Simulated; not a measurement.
Computed with an electronic-structure code on PBE0-D4/def2-TZVP structures; ΔE is electronic, products minus reactants. CCSD(T)/CBS is the MP2 limit (def2-TZVPP, def2-QZVPP) plus CCSD(T) − MP2 in def2-TZVPP, frozen cores. Functionals use def2-TZVPP. One conformer a species, not always the lowest.

Reaction (ligand exchange at the Si–C bond): `O=C=C([SiH3])[SiH3]` + `OCF` → `FCO[SiH3]` + `O=C=C[SiH3]`

CCSD(T)/CBS gives -0.44 eV.

Another level gave -0.50 eV. Which?
A. HF/def2-TZVPP
B. PBE0/def2-TZVPP
C. B2PLYP/def2-TZVPP
D. CCSD(T)/def2-TZVPP

C. B2PLYP -0.50, CCSD(T)/def2-TZVPP -0.44, HF/def2-TZVPP -0.63, PBE0 -0.39 eV.

Largest T1 diagnostic among the species: 0.016.

In def2-TZVPP, CCSD(T) changes the Hartree–Fock value by +0.19 eV (the triples alone add +0.04 eV) and MP2 changes it by +0.23 eV. The D4 term adds +0.06 eV with B3LYP and +0.03 eV with PBE0; it sums over pairs of atoms, weighted by their polarisabilities, and B3LYP, whose exchange is more repulsive, gets the larger term.

B3LYP here is the variant with VWN-RPA as its local correlation; programs differ in this.

CCSD(T)/CBS has its own doubt, a few kJ/mol and more with outer-core shells, so smaller differences from it don't rank the levels.

Wall-clock times of runs on species here (6 to 11 atoms): PBE0-D4/def2-TZVPP single point (4 runs), 0.9 to 3.5 s each on 2 to 4 threads; PBE0-D4/def2-TZVP vibrational analysis (3 runs), 24 s to 2 min each on 2 threads. The processor was Arm Neoverse V1 (where recorded). Some hosts were shared with other jobs. The program was a development build.
